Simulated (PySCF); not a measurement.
**Electron correlation in Md²⁺ (mendelevium, charge +2)**

[Rn] 5f12 7s1, one real determinant (an excited configuration). Computed with PySCF 2.14 in cc-pVDZ-X2C (9s8p6d4f1g, 100 functions), with scalar relativity by spin-free X2C-1e. Frozen: [Xe] 4f14 5d10; 21 electrons correlated.

```
  level  correlation energy (mhartree)
   CCSD                        -708.22
    (T)                         -15.56
CCSD(T)                        -723.78
```

Diagnostics: T1 = 0.0067, D1 = 0.0254, largest double amplitude 0.038.

**Question.** Is a single reference adequate?

**Answer.** Yes, within this model without spin-orbit coupling: T1 lies below 0.03 and no double amplitude reaches 0.07.

The reference is one real determinant that mixes LS terms of this configuration.
